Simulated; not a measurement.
Consider the cleavage of the Si–Si bond: `F[Si]([SiH3])(Cl)Cl` + CH₃OH → `CO[Si](F)(Cl)Cl` + SiH₄.

Calculated with an electronic-structure code (gas phase, PBE0-D4/def2-TZVP geometries, no zero-point term in ΔE). CCSD(T)/CBS is the MP2 limit (def2-TZVPP, def2-QZVPP) plus CCSD(T) − MP2 in def2-TZVPP, frozen cores. This one scheme is used for every species. Functionals use def2-TZVPP. B3LYP here is the variant with VWN-RPA as its local correlation; programs differ in this. HSE06 is defined as in plane-wave codes. One conformer a species, not always the lowest.

```tsv
level	ΔE (kcal/mol)	difference from CCSD(T)/CBS
PBE-D4	-22.2	5.9
PBE0-D4	-24.3	3.8
r2SCANh-D4	-27.9	0.2
r2SCAN0-D4	-28.3	-0.2
HSE06-D4	-24.2	3.9
BHLYP-D4	-30.0	-1.9
ωB97X-V	-27.9	0.2
B3LYP	-27.4	0.7
r2SCANh	-27.8	0.3
r2SCAN0	-28.2	-0.1
LC-ωPBE	-26.7	1.4
MP2/def2-SVP	-30.6	-2.5
MP2/def2-TZVPP	-30.4	-2.3
CCSD/def2-TZVPP	-29.7	-1.6
MP2/def2-QZVPP	-30.0	-1.9
CCSD/CBS(def2)	-28.7	-0.6
CCSD(T)/CBS	-28.1	0
```

Largest T1 diagnostic among the species: 0.011.

In def2-TZVPP, CCSD(T) changes the Hartree–Fock value by +4.2 kcal/mol (the triples alone add +0.6 kcal/mol) and MP2 changes it by +2.9 kcal/mol. From BLYP to BHLYP (50 % exact exchange), in def2-TZVPP and without D4, ΔE moves by −4.8 kcal/mol. Leaving LDA and LC-ωPBE aside and taking each functional with its dispersion term where it has one, the values spread over 7.9 kcal/mol, from BHLYP-D4 to PBE-D4. LDA lies −2.6 kcal/mol from PBE without D4.

CCSD(T)/CBS has its own doubt, a few kJ/mol and more with outer-core shells, so smaller differences from it don't rank the levels.

Wall-clock times of runs on species here (5 to 9 atoms): CCSD(T)/def2-SVP single point (4 runs), 0.15 to 3.4 s each on 2 to 4 threads; HSE06-D4/def2-TZVPP single point (2 runs), 2 to 2.5 s each on 4 threads; PBE0-D4/def2-TZVP relaxation (4 runs), 2 to 23 s each on 2 to 4 threads; CCSD(T)/def2-QZVPP single point (2 runs), 12 to 87 s each on 2 threads. The processor wasn't recorded. The program was a development build.
